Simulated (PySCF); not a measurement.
This PySCF input asks for the NMR shieldings of `CC#C[C@@H]1C=C[Se]C1`, C$_{7}$H$_{8}$Se; the geometry comes from GFN2-xTB.

```python
import basis_set_exchange as bse
import numpy as np
from pyscf import gto, dft
from pyscf.prop import nmr

atoms = """
C     3.279312   -0.017784    0.150336
C     1.845422    0.018825   -0.036448
C     0.659832    0.054894   -0.209225
C    -0.783739    0.062546   -0.373405
C    -1.446239    1.156305    0.426872
C    -2.580443    0.859578    1.041476
Se   -3.149375   -0.939833    0.854641
C    -1.365967   -1.286536    0.073704
H     3.679089   -0.958317   -0.228706
H     3.519507    0.067841    1.209968
H     3.748302    0.806330   -0.386786
H    -1.011534    0.237838   -1.435271
H    -0.998257    2.136802    0.439176
H    -3.193740    1.536446    1.611216
H    -1.456912   -1.998891   -0.745320
H    -0.752856   -1.727100    0.863844
"""
names = dict.fromkeys(["C", "Se", "H"], "pcSseg-1")
basis = {el: gto.basis.parse(bse.get_basis(n, elements=[el], fmt="nwchem")) for el, n in names.items()}
mol = gto.M(atom=atoms, basis=basis, charge=0, verbose=0)
mf = dft.RKS(mol, xc="PBE0")
mf.grids.level = 2
mf.grids.alignment = dft.numint.BLKSIZE   # the property module wants whole blocks of grid points
mf.conv_tol = 1e-9
mf.kernel()

calc = nmr.RKS(mf)   # GIAO
C = mf.mo_coeff
Co = C[:, mf.mo_occ > 0]
resp = mf.gen_response(singlet=True, hermi=2)
def vind(x):   # induced exchange potential for any number of trial vectors
    d = np.einsum("pi,xij,qj->xpq", C, 2 * x.reshape(-1, C.shape[1], Co.shape[1]), Co, optimize=True)
    return np.einsum("xpq,pi,qj->xij", resp(d - d.transpose(0, 2, 1)), C, Co, optimize=True).ravel()
mo1, _ = nmr.rhf.solve_mo1(calc, with_cphf=vind)
sigma = calc.kernel(mo1)
for i, s in enumerate(sigma):   # ppm
    w = np.linalg.eigvalsh((s + s.T) / 2)
    print("%2d %-2s iso %8.1f  s11 %8.1f  s22 %8.1f  s33 %8.1f" % (i, mol.atom_pure_symbol(i), w.mean(), *w))
```

Problem. What does it print?

Solution. 
```
 0 C  iso    182.2  s11    174.7  s22    175.1  s33    196.7
 1 C  iso    101.1  s11     21.1  s22     25.3  s33    256.8
 2 C  iso    100.1  s11      3.9  s22     17.1  s33    279.3
 3 C  iso    143.6  s11    113.3  s22    154.6  s33    162.8
 4 C  iso     53.5  s11    -39.7  s22     82.7  s33    117.5
 5 C  iso     48.7  s11    -46.4  s22     62.4  s33    130.1
 6 Se iso   1407.2  s11   1014.2  s22   1091.8  s33   2115.4
 7 C  iso    145.5  s11     99.2  s22    158.5  s33    178.7
 8 H  iso     29.7  s11     24.4  s22     28.1  s33     36.6
 9 H  iso     29.7  s11     24.4  s22     28.2  s33     36.5
10 H  iso     29.7  s11     24.4  s22     27.8  s33     36.9
11 H  iso     27.7  s11     23.7  s22     26.2  s33     33.0
12 H  iso     26.2  s11     23.4  s22     25.8  s33     29.5
13 H  iso     25.4  s11     22.9  s22     25.1  s33     28.2
14 H  iso     28.4  s11     23.2  s22     27.5  s33     34.6
15 H  iso     28.3  s11     21.3  s22     28.4  s33     35.1
```

These numbers come from an equivalent density-fitted implementation of the same equations, which agrees with the script to about 0.01 ppm for H and up to a few tenths of a ppm for heavy atoms, so last digits may differ.

Relativistic effects, spin–orbit coupling among them, are left out; they matter for Se and for the light atoms bonded to it.

Size and cost of the density-fitted run: 200 basis functions, roughly 110 core-seconds.
